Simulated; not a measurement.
The numbers below are computed, except where a source is named.
All-electron atom: K4+ in [He] 2s1 2p6 3s2 3p4 (not the ground configuration).

Code: a radial shooting solver on a logarithmic mesh with Libxc functionals. Model: scalar-relativistic Kohn-Sham, PBE, spin-polarised, spherical densities, finite nucleus; open shells are filled with parallel spins first; Fermi nuclear charge, rms radius 3.4349 fm.

Energy parts (eV):
total: -15884.887
kinetic: 15982.916
electron-nucleus: -36745.683
Hartree: 5706.636
exchange-correlation: -828.756

Orbitals (lengths in bohr, moments of r in powers of bohr; r(90%) holds 90 % of the orbital's charge):
orbital  occ.  eigenvalue (eV)      <r>  r(90%)      <r^4>
1s up       1        -3629.972  0.08099   0.145  0.0002006
1s down     1        -3626.574  0.08100   0.145  0.0002005
2s up       1        -444.5435   0.3806   0.591    0.05170
2s down     0        -438.7441   0.3814   0.593    0.05218
2p up       3        -373.4858   0.3417   0.562    0.04276
2p down     3        -368.0244   0.3422   0.563    0.04311
3s up       1         -96.0663    1.124    1.66      3.220
3s down     1         -92.3885    1.135    1.68      3.375
3p up       3         -77.5147    1.178    1.78      4.185
3p down     1         -74.0857    1.194    1.80      4.463

The highest occupied level is 3p down at -74.086 eV. The configuration is held as typed, so some empty levels lie below it. The density falls to 0.001 e/bohr^3 at r = 2.69 bohr. Spin moment in Bohr magnetons: 3. Summed over all electrons, <r^2> = 10.45 bohr^2, which gives a Langevin (diamagnetic) susceptibility term of -8.28 x 10^-6 cm^3/mol. The electron density at the nucleus is 5044 e/bohr^3 (large components only).

The run behind this needed 0.14 s of wall time on one thread (processor not recorded).
